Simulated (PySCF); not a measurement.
PySCF input:

```python
from pyscf import gto, scf, dft

mol = gto.M(
    atom='''
    Li    1.28259061    0.02236053   -0.00513137
    Cl   -0.03105679    1.77987029   -0.00668596
    Li   -1.28259061   -0.02236053    0.00513137
    Cl    0.03105679   -1.77987029    0.00668596
    ''',
    basis='def2-tzvpd',
    charge=0,
    spin=0,
    verbose=4,
)

mf = dft.RKS(mol, xc='tpssh').density_fit(auxbasis='def2-universal-jkfit')
mf.grids.level = 3
mf.conv_tol = 1e-9
mf.max_cycle = 100
mf.max_memory = 1500
mf.kernel()
if not mf.converged:
    mf = mf.newton()
    mf.kernel(mf.make_rdm1())
mf.analyze()
```

### Question
Which total energy does the run end on?

### Answer
-935.73278 Eh (TPSSh/def2-TZVPD).
